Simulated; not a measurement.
The gradient vanishes at this geometry of H4OSi2.

```xyz
7

Si     1.0660    -1.3476     0.4733
O      2.2007    -0.1344     0.2461
Si    -0.9478    -0.0425    -0.0782
H      1.8904     0.7472    -0.0267
H     -0.5931     1.3803    -0.4363
H     -1.9187     0.0171     1.0675
H     -1.6975    -0.6202    -1.2458
```
Charge 0, spin multiplicity 1.

Minimum or saddle, according to PBE/def2-TZVP, restricted as run?

Minimum. Modes (cm⁻¹): 60, 144, 309, 327, 455, 572, 771, 823, 852, 892, 898, 2085 (the lowest ones). Another start of this set ends 18.2 kcal/mol lower at this level (O1[SiH2][SiH2]1; C2v).
